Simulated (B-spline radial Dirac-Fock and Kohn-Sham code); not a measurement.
# Th³⁺: non-radiative channels of the N4 vacancy

System: the Th³⁺ ion, [Rn] 5f1.

Model: a relativistic independent-particle model: LDA orbitals of the hole state, radiative multipoles to third order, Auger rates from the Coulomb interaction with a continuum orbital, Dirac-Fock energies. Program: a B-spline atomic structure program. Kinetic energies are configuration averages from the vacuum level; the two-hole energies are estimated from single-hole states.

```
transition  kinetic energy (eV)  width (meV)  share (%)
   N4-N6O1                22.25          754       12.7
   N4-N7O1                31.52         58.5        1.0
   N4-N6O2                85.73          652       10.9
   N4-N7O2                94.76          106        1.8
   N4-N6O3                133.4          821       13.8
   N4-N7O3                142.8         52.4        0.9
   N4-N6O4                230.2          790       13.3
   N4-N6O5                237.3          828       13.9
   N4-N7O4                239.3          854       14.3
   N4-N7O5                246.7         36.4        0.6
   N4-O1O4                278.5         76.6        1.3
   N4-N6P1                285.2          147        2.5
   N4-N6P2                306.4          110        1.8
   N4-N6P3                315.5          130        2.2
   N4-O2O4                342.9         50.9        0.9
   N4-O3O4                387.6          107        1.8
   N4-O4O4                483.0         66.4        1.1
   N4-O4O5                489.7          131        2.2
   N4-O4P3                565.6         18.0        0.3
```

Coster-Kronig rates are the weakest part of this model and often come out 1.5 to 2.5 times too large. The listed channels hold 97 % of the non-radiative rate. Summed by principal shells, of 5.96 eV in all: NNO 83.3 %, NOO 8.9 %, NNP 6.9 %, NOP 0.9 %.

Values without a named source are computed, but for edge energies of neutral atoms, which are taken from tables.
